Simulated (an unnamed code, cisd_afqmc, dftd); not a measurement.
Species: C2F6, charge 0, singlet. C2F6 (SMILES FC(F)(F)C(F)(F)F).
B3LYP-D3(BJ)/def2-TZVP minimum from the unnamed code:
```
C
F 1 1.3334
F 1 1.3334 2 109.09
F 1 1.3334 2 109.09 3 -119.07
C 1 1.5541 2 109.85 3 120.47
F 5 1.3334 1 109.85 2 180.00
F 5 1.3334 6 109.09 1 120.47
F 5 1.3334 6 109.09 7 119.07
```
Charge 0, spin multiplicity 1.

Property: enthalpy of formation at 298 K (by atomisation, with harmonic B3LYP-D3(BJ) thermal terms and the atoms' measured values of the G2/97 table; no spin-orbit terms), in kJ/mol. Open shells are spin-unrestricted; no spin-orbit coupling. Correlated methods leave the cores frozen. Rows without X2C or -DK are non-relativistic. The Monte Carlo rows (phaseless AFQMC, CISD trial, step 0.005/hartree) carry one-sigma bars that omit the constraint's bias. Outlying blocks are dropped, and bars are widened where a walk drifts. Over all cases where full CI ran beside it in this data, AFQMC minus full CI had a median of +0.1 mEh and passed +0.4 mEh in a tenth of the cases. CBS(X,Y): correlation extrapolated as X^-3, Hartree-Fock from the larger set (Q,5: extrapolated as (X+1)exp(-9√X)). A bracket is a step between two methods taken in the basis named. Functionals run without relativity, which enters their misses. Double hybrids freeze cores in their MP2 part. '+ core + X2C': CCSD(T) terms for core correlation (cc-pwCVTZ) and scalar relativity (cc-pVTZ-DK).

Measured: -322.8 kcal/mol, -1350.5 kJ/mol (Active Thermochemical Tables 1.112 (ions: stationary electron), as tabulated in the package chemicals); atomic spin-orbit terms, which the calculations lack, would raise the computed values.

```tsv
level	program	enthalpy of formation at 298 K (kJ/mol)	error against that value
HF/cc-pVTZ	unnamed code	-213.0	1137.5
HF/cc-pVQZ	unnamed code	-213.5	1137.0
PBE/def2-TZVPD	unnamed code	-1529.9	-179.4
PBE0-D4/def2-TZVPD	unnamed code + dftd4	-1374.3	-23.8
r2SCANh-D4/def2-TZVPD	unnamed code + dftd4	-1332.1	18.4
B2PLYP-D3(BJ)/def2-TZVPD	unnamed code + dftd3	-1311.9	38.6
B2GP-PLYP/def2-TZVPD	unnamed code	-1297.3	53.2
CCSD/CBS(cc-pVQZ,cc-pV5Z)	unnamed code	-1253.8	96.7
CCSD(T)/cc-pVTZ	unnamed code	-1251.8	98.7
CCSD(T)/cc-pV5Z	unnamed code	-1330.1	20.4
CCSD(T)/CBS(cc-pVQZ,cc-pV5Z)	unnamed code	-1351.7	-1.2
AFQMC/CISD/cc-pVTZ	cisd_afqmc	-1257.0 ± 2.0	93.5
CCSD(T)/CBS(cc-pVTZ,cc-pVQZ) + [AFQMC/CISD - CCSD(T)]/cc-pVTZ + core + X2C	unnamed code + cisd_afqmc	-1360.7 ± 2.0	-10.2
CCSD(T)/CBS(cc-pVQZ,cc-pV5Z) + [AFQMC/CISD - CCSD(T)]/cc-pVTZ	unnamed code + cisd_afqmc	-1356.9 ± 2.0	-6.4
```
